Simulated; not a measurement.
Geometry optimisation, DFT PBE, scalar-relativistic, plane waves, PAW.

input.yaml

```yaml
crystal:
  lattice:
    - [7.53, 0.0, 0.0]
    - [-3.765, 6.521171, 0.0]
    - [0.0, 0.0, 11.0]
  atoms:
    - { symbol: B, position: [0.0, 0.0, 0.0909091] }
    - { symbol: "N", position: [0.2222222, 0.1111111, 0.0909091] }
    - { symbol: B, position: [0.0, 0.3333333, 0.0909091] }
    - { symbol: "N", position: [0.2222222, 0.4444444, 0.0909091] }
    - { symbol: B, position: [0.0, 0.6666667, 0.0909091] }
    - { symbol: "N", position: [0.2222222, 0.7777778, 0.0909091] }
    - { symbol: B, position: [0.3333333, 0.0, 0.0909091] }
    - { symbol: "N", position: [0.5555556, 0.1111111, 0.0909091] }
    - { symbol: B, position: [0.3333333, 0.3333333, 0.0909091] }
    - { symbol: "N", position: [0.5555556, 0.4444444, 0.0909091] }
    - { symbol: B, position: [0.3333333, 0.6666667, 0.0909091] }
    - { symbol: "N", position: [0.5555556, 0.7777778, 0.0909091] }
    - { symbol: B, position: [0.6666667, 0.0, 0.0909091] }
    - { symbol: "N", position: [0.8888889, 0.1111111, 0.0909091] }
    - { symbol: B, position: [0.6666667, 0.3333333, 0.0909091] }
    - { symbol: "N", position: [0.8888889, 0.4444444, 0.0909091] }
    - { symbol: B, position: [0.6666667, 0.6666667, 0.0909091] }
    - { symbol: "N", position: [0.8888889, 0.7777778, 0.0909091] }
    - { symbol: "N", position: [0.8516801, 0.6129158, 0.2045455], spin: 1.0 }
magnetization:
  spin_polarized: true
basis:
  ecutwfc: 420.0
kpoints:
  mp_grid: { grid: [2, 2, 1] }
hamiltonian:
  xc: pbe
scf:
  occupations: { method: fermi_dirac, width: 0.05 }
  lower_state_search: "off"
relax:
  f_tol: 0.03
  max_steps: 60
  adjacent_minimum: "off"
```

Run as:

```bash
$ dft run input.yaml --threads 2 --pin off --max-ram 5120MiB --backend cpu --events-out ev --progress --plain --runs-dir out
```

**Question.** Where does it end, and by what steps?

**Answer.** The forces met the threshold. Limits of this set-up: slab without dipole correction, a typed lattice constant that wasn't relaxed here. After 8 steps the energy has fallen by 2.808 eV; N19 moved furthest, 0.81 Å.

| step | energy less start (eV) | largest force component (eV/Å) | accepted |
| --- | --- | --- | --- |
| 0 | 0.0000 | 4.411 | yes |
| 1 | -1.4879 | 3.147 | yes |
| 2 | -2.2545 | 1.842 | yes |
| 3 | -2.5956 | 0.916 | yes |
| 4 | -2.7755 | 0.543 | yes |
| 5 | -2.7994 | 0.490 | yes |
| 6 | -2.8071 | 0.106 | yes |
| 7 | -2.8078 | 0.051 | yes |
| 8 | -2.8080 | 0.010 | yes |

```xyz
19
Lattice="7.5300 0.0000 0.0000 -3.7650 6.5212 0.0000 0.0000 0.0000 11.0000" Properties=species:S:1:pos:R:3
B -0.018 0.012 0.993
N 1.246 0.683 0.990
B -1.269 2.139 0.926
N -0.005 2.855 0.946
B -2.469 4.278 1.341
N -1.240 5.038 1.006
B 2.511 -0.053 0.967
N 3.758 0.682 0.892
B 1.243 2.134 0.964
N 2.502 2.857 0.990
B -0.017 4.307 0.926
N 1.242 5.030 0.870
B 5.008 -0.039 0.877
N 6.265 0.687 0.870
B 3.771 2.130 0.967
N 5.017 2.833 1.005
B 2.451 4.288 0.993
N 3.713 5.056 1.169
N 4.279 4.729 2.559
```

Whether the end is a true minimum wasn't checked by a vibrational analysis.

Time of the run: 51 s on 2 threads of Intel(R) Xeon(R) CPU @ 2.60GHz (Ice Lake), on a shared host, peak memory 0.96 GiB.
